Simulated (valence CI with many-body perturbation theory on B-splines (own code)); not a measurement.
**E1 line list for Cn97+**

Level of theory: configuration interaction combined with many-body perturbation theory (CI+MBPT): five valence electrons over a frozen Dirac-Fock core [Ne], radial functions for each j: 9 s, 9 p, 8 d, 6 f, 3 g, 1 h, with the one-electron correlation potential Σ1 (screened to all orders), the two-electron term Σ2, the three-electron term Σ3, Breit, model QED; selected single and double excitations, second order for the rest (own B-spline code, finite nucleus).

No measured spectrum was set against this ion. As an estimate, large intervals hold to a few tenths of a per cent, small ones and those within an open d or f shell to about a per cent. Among the levels kept, up to 620 cm⁻¹ of a level comes from second order outside the variational space, and about a tenth of that is noise between levels of different J, which matters for small intervals. The start configuration was taken from a lighter ion of the sequence.

Lines 101 to 150 of 224 in falling wavelength, among levels below 4493.3 eV, chosen from the strongest by gf and those to the six lowest levels. Wavelengths and rates use the calculated energies. Electric multipoles are in the length gauge, E1 and E2 with the static RPA response of the core. Weak lines are less certain than strong ones. Lines between different terms over intervals too small for the method are left out, as are lines whose strength nearly cancels. The highest levels of a list are the least certain.

Levels are named by their leading jj configuration (3d3/2^4 stands for four electrons in 3d with j = 3/2), which in mixed levels can hold well under half, so a name can repeat and another be missing. Letters in brackets count levels of one name in rising energy.

| λ vac (Å) | Upper | Lower | A (s⁻¹) | S (a.u.) with core polarisation | S without |
| --- | --- | --- | --- | --- | --- |
| 14.03 | (3s^2 3p1/2 3d3/2 3d5/2) J=5/2 [a] | (3s^2 3p1/2 3p3/2 3d3/2) J=5/2 [b] | 5.57e+10 | 4.55e-04 | 4.58e-04 |
| 14.02 | (3s^2 3p1/2 3d3/2 3d5/2) J=1/2 | (3s^2 3p1/2 3p3/2 3d3/2) J=1/2 [b] | 1.60e+11 | 4.34e-04 | 4.37e-04 |
| 13.78 | (3s^2 3p1/2 3d3/2 3d5/2) J=5/2 [b] | (3s^2 3p1/2 3p3/2 3d3/2) J=5/2 [b] | 8.92e+10 | 6.91e-04 | 6.96e-04 |
| 13.61 | (3s^2 3p1/2 3p3/2 3d5/2) J=3/2 [a] | (3s^2 3p1/2 3p3/2^2) J=1/2 | 1.59e+10 | 7.92e-05 | 7.97e-05 |
| 13.54 | (3s^2 3p1/2 3p3/2 3d5/2) J=7/2 [a] | (3s^2 3p1/2 3p3/2^2) J=5/2 | 8.59e+09 | 8.43e-05 | 8.49e-05 |
| 13.42 | (3s 3p1/2^2 3p3/2 3d5/2) J=3/2 [a] | (3s^2 3p1/2 3p3/2 3d3/2) J=3/2 [b] | 1.81e+11 | 8.64e-04 | 8.71e-04 |
| 13.26 | (3s 3p1/2^2 3p3/2 3d5/2) J=3/2 [a] | (3s 3p1/2^2 3p3/2^2) J=1/2 | 1.78e+11 | 8.19e-04 | 8.25e-04 |
| 13.20 | (3s^2 3p1/2 3p3/2 3d5/2) J=3/2 [a] | (3s^2 3p1/2 3p3/2^2) J=5/2 | 2.32e+11 | 1.05e-03 | 1.06e-03 |
| 13.12 | (3s^2 3p1/2 3p3/2 3d5/2) J=5/2 [a] | (3s^2 3p1/2 3p3/2^2) J=5/2 | 1.55e+12 | 1.04e-02 | 1.05e-02 |
| 13.11 | (3s^2 3p1/2 3d3/2 3d5/2) J=5/2 [a] | (3s^2 3p1/2 3p3/2 3d3/2) J=7/2 | 6.37e+10 | 4.25e-04 | 4.29e-04 |
| 13.08 | (3s^2 3p1/2 3d3/2 3d5/2) J=7/2 [a] | (3s^2 3p1/2 3p3/2 3d3/2) J=7/2 | 7.04e+11 | 6.22e-03 | 6.27e-03 |
| 13.07 | (3s 3p1/2^2 3p3/2 3d5/2) J=3/2 [a] | (3s^2 3p1/2 3p3/2 3d3/2) J=3/2 [a] | 9.71e+11 | 4.28e-03 | 4.31e-03 |
| 13.05 | (3s^2 3p1/2 3d3/2 3d5/2) J=5/2 [c] | (3s^2 3p1/2 3p3/2 3d3/2) J=3/2 [c] | 3.19e+12 | 2.10e-02 | 2.11e-02 |
| 12.98 | (3s^2 3p1/2 3p3/2 3d5/2) J=3/2 [a] | (3s^2 3p1/2 3p3/2^2) J=3/2 | 2.08e+12 | 8.96e-03 | 9.02e-03 |
| 12.90 | (3s^2 3p1/2 3p3/2 3d5/2) J=5/2 [a] | (3s^2 3p1/2 3p3/2^2) J=3/2 | 6.94e+11 | 4.41e-03 | 4.44e-03 |
| 12.90 | (3s^2 3p1/2 3d3/2 3d5/2) J=5/2 [b] | (3s^2 3p1/2 3p3/2 3d3/2) J=7/2 | 6.92e+10 | 4.40e-04 | 4.43e-04 |
| 12.89 | (3s 3p1/2^2 3p3/2 3d5/2) J=5/2 | (3s 3p1/2^2 3p3/2^2) J=5/2 | 2.23e+12 | 1.41e-02 | 1.42e-02 |
| 12.88 | (3s 3p1/2^2 3p3/2 3d5/2) J=3/2 [b] | (3s^2 3p1/2 3p3/2 3d3/2) J=3/2 [b] | 9.06e+10 | 3.82e-04 | 3.85e-04 |
| 12.87 | (3s^2 3p1/2 3d3/2 3d5/2) J=5/2 [a] | (3s^2 3p1/2 3p3/2 3d3/2) J=5/2 [a] | 7.95e+11 | 5.02e-03 | 5.06e-03 |
| 12.86 | (3s^2 3p1/2^2 3d5/2) J=5/2 | (3s^2 3p1/2^2 3p3/2) J=3/2 | 3.29e+12 | 2.07e-02 | 2.09e-02 |
| 12.85 | (3s 3p1/2^2 3p3/2 3d5/2) J=3/2 [b] | (3s^2 3p1/2 3p3/2 3d3/2) J=1/2 [a] | 1.10e+12 | 4.60e-03 | 4.63e-03 |
| 12.85 | (3s^2 3p1/2 3p3/2 3d5/2) J=3/2 [b] | (3s^2 3p1/2 3p3/2^2) J=1/2 | 3.19e+12 | 1.34e-02 | 1.35e-02 |
| 12.84 | (3s^2 3p1/2 3d3/2 3d5/2) J=3/2 [b] | (3s^2 3p1/2 3p3/2 3d3/2) J=3/2 [c] | 8.06e+11 | 3.37e-03 | 3.40e-03 |
| 12.84 | (3s^2 3p1/2 3d3/2 3d5/2) J=7/2 [a] | (3s^2 3p1/2 3p3/2 3d3/2) J=5/2 [a] | 2.67e+12 | 2.23e-02 | 2.25e-02 |
| 12.83 | (3s^2 3p1/2 3d3/2 3d5/2) J=5/2 [b] | (3s^2 3p1/2 3p3/2 3d3/2) J=3/2 [b] | 2.72e+12 | 1.70e-02 | 1.71e-02 |
| 12.81 | (3s^2 3p1/2 3p3/2 3d5/2) J=1/2 | (3s^2 3p1/2 3p3/2^2) J=1/2 | 3.78e+12 | 7.85e-03 | 7.91e-03 |
| 12.81 | (3s^2 3p1/2 3d3/2 3d5/2) J=9/2 | (3s^2 3p1/2 3p3/2 3d3/2) J=7/2 | 3.32e+12 | 3.44e-02 | 3.47e-02 |
| 12.80 | (3s^2 3p1/2 3p3/2 3d5/2) J=5/2 [b] | (3s^2 3p1/2 3p3/2^2) J=5/2 | 1.01e+12 | 6.28e-03 | 6.33e-03 |
| 12.78 | (3s^2 3p1/2 3d3/2 3d5/2) J=3/2 [a] | (3s^2 3p1/2 3p3/2 3d3/2) J=3/2 [b] | 1.71e+12 | 7.05e-03 | 7.10e-03 |
| 12.76 | (3s^2 3p1/2 3d3/2 3d5/2) J=3/2 [a] | (3s^2 3p1/2 3p3/2 3d3/2) J=1/2 [a] | 8.29e+11 | 3.40e-03 | 3.42e-03 |
| 12.76 | (3s 3p1/2^2 3p3/2 3d5/2) J=1/2 | (3s 3p1/2^2 3p3/2^2) J=1/2 | 2.90e+12 | 5.95e-03 | 5.99e-03 |
| 12.74 | (3s^2 3p1/2 3d3/2 3d5/2) J=3/2 [b] | (3s^2 3p1/2 3p3/2 3d3/2) J=1/2 [b] | 2.47e+12 | 1.01e-02 | 1.02e-02 |
| 12.73 | (3s 3p1/2^2 3p3/2 3d5/2) J=7/2 [a] | (3s 3p1/2^2 3p3/2^2) J=5/2 | 3.56e+12 | 2.90e-02 | 2.92e-02 |
| 12.73 | (3s 3p1/2^2 3p3/2 3d5/2) J=3/2 [b] | (3s 3p1/2^2 3p3/2^2) J=1/2 | 1.74e+12 | 7.07e-03 | 7.12e-03 |
| 12.71 | (3s^2 3p1/2 3d3/2 3d5/2) J=5/2 [a] | (3s^2 3p1/2 3p3/2 3d3/2) J=3/2 [a] | 3.26e+12 | 1.98e-02 | 1.99e-02 |
| 12.69 | (3s^2 3p1/2 3p3/2 3d5/2) J=7/2 [b] | (3s^2 3p1/2 3p3/2^2) J=5/2 | 5.49e+12 | 4.44e-02 | 4.47e-02 |
| 12.68 | (3s^2 3p1/2 3d3/2 3d5/2) J=1/2 | (3s^2 3p1/2 3p3/2 3d3/2) J=3/2 [b] | 6.58e+11 | 1.33e-03 | 1.34e-03 |
| 12.66 | (3s^2 3p1/2 3d3/2 3d5/2) J=5/2 [b] | (3s^2 3p1/2 3p3/2 3d3/2) J=5/2 [a] | 7.38e+11 | 4.44e-03 | 4.47e-03 |
| 12.66 | (3s^2 3p1/2 3d3/2 3d5/2) J=1/2 | (3s^2 3p1/2 3p3/2 3d3/2) J=1/2 [a] | 2.77e+12 | 5.56e-03 | 5.60e-03 |
| 12.64 | (3s^2 3p1/2 3d3/2 3d5/2) J=3/2 [a] | (3s 3p1/2^2 3p3/2^2) J=1/2 | 4.21e+11 | 1.68e-03 | 1.69e-03 |
| 12.62 | (3s^2 3p1/2 3d3/2 3d5/2) J=3/2 [a] | (3s^2 3p1/2 3p3/2 3d3/2) J=5/2 [a] | 3.98e+11 | 1.58e-03 | 1.59e-03 |
| 12.62 | (3s 3p1/2^2 3p3/2 3d5/2) J=3/2 [a] | (3s 3p1/2^2 3p3/2^2) J=5/2 | 4.47e+11 | 1.77e-03 | 1.79e-03 |
| 12.59 | (3s^2 3p1/2 3d3/2 3d5/2) J=5/2 [c] | (3s^2 3p1/2 3p3/2 3d3/2) J=5/2 [b] | 3.79e+11 | 2.24e-03 | 2.26e-03 |
| 12.59 | (3s^2 3p1/2 3p3/2 3d5/2) J=5/2 [b] | (3s^2 3p1/2 3p3/2^2) J=3/2 | 5.23e+12 | 3.09e-02 | 3.11e-02 |
| 12.58 | (3s 3p1/2^2 3p3/2 3d5/2) J=1/2 | (3s^2 3p1/2 3p3/2 3d3/2) J=3/2 [a] | 2.98e+11 | 5.85e-04 | 5.90e-04 |
| 12.57 | (3s^2 3p1/2 3d3/2 3d5/2) J=7/2 [b] | (3s^2 3p1/2 3p3/2 3d3/2) J=5/2 [b] | 3.31e+12 | 2.60e-02 | 2.62e-02 |
| 12.55 | (3s 3p1/2^2 3p3/2 3d5/2) J=3/2 [b] | (3s^2 3p1/2 3p3/2 3d3/2) J=3/2 [a] | 2.98e+11 | 1.16e-03 | 1.17e-03 |
| 12.54 | (3s^2 3p1/2 3d3/2 3d5/2) J=1/2 | (3s 3p1/2^2 3p3/2^2) J=1/2 | 1.99e+11 | 3.88e-04 | 3.91e-04 |
| 12.50 | (3s^2 3p1/2 3d3/2 3d5/2) J=5/2 [b] | (3s^2 3p1/2 3p3/2 3d3/2) J=3/2 [a] | 5.59e+11 | 3.23e-03 | 3.26e-03 |
| 12.49 | (3s^2 3p1/2 3p3/2 3d5/2) J=3/2 [b] | (3s^2 3p1/2 3p3/2^2) J=5/2 | 4.22e+11 | 1.62e-03 | 1.63e-03 |

The calculation behind this needed 5.3 min of wall time on one thread of Arm Neoverse N1. The host was shared, so the time is rough.
